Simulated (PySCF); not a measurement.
**Polarisability and C₆ of At⁻ (astatine, charge -1)**

[Rn], closed-shell 1S. All numbers are calculated (PySCF 2.14, the spin-free X2C one-electron Hamiltonian (Gaussian nucleus), in aug-cc-pwCVTZ-DK3). Coupled (time-dependent) response in atomic units; α is the mean over directions.

```csv
method,mean α (bohr³),C₆ (like pair),S(−4)
UHF,68.61,1092,1017
```

S(−4) is the Cauchy moment in α(ω) = α(0) + S(−4) ω² + …

α(iu) at UHF:

```
u (hartree)  α(iu) (bohr³)
          0          68.61
     0.0500          66.20
      0.100          60.25
      0.200          45.97
      0.300          34.33
      0.500          20.33
      0.750          12.20
       1.00          8.256
       1.50          4.705
       2.00          3.151
       3.00          1.768
       5.00         0.8053
```

For an ion, C₆ is the dispersion term alone; charge-induced terms of lower order in 1/R come first.

Spin-orbit coupling, which splits the p, d and f shells strongly at this Z, is absent.
